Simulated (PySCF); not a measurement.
**Substituent effects on heavy-element NMR**

GIAO PBE0/pcSseg-1 with x2c-TZVPall-2c (s decontracted) on the heavy atoms, X2C, PBE0-D3(BJ)/def2-SVP geometries, gas phase, PySCF. M is the heaviest atom of each compound, L the lightest kind of atom bonded to it; the spin change is spin–orbit less spin-free X2C; one conformer each, equivalent atoms averaged; a dash stands where the basis or a missing run makes a value unusable.

Known, with spin–orbit coupling:
```csv
compound,M,"σ(M), ppm","δ(M), ppm (reference)",L,"σ(L), ppm","spin change at L, ppm","size of Vzz(M), au","ρ(M) less the first compound's, bohr⁻³"
trans-W(N2)2(CO)4,W,7364,1013 (W(CO)6),C,-21.0,+5.6,4.00,–
```

Task: Fill in the table for: fac-W(N2)3(CO)3.

Result: 
```
       compound  M  σ(M), ppm  δ(M), ppm (reference)  L  σ(L), ppm  spin change at L, ppm  size of Vzz(M), au  ρ(M) less the first compound's, bohr⁻³
fac-W(N2)3(CO)3  W       7139          1240 (W(CO)6)  C      -24.4                   +6.8                0.20                                    -0.3
```

Timing: 4 timed runs behind this (inputs of 13 atoms) needed 3.9 to 19 min of wall time each, on one thread of Arm Neoverse V1 or Intel Xeon Platinum 8488C. The hosts were shared, so the times are rough.
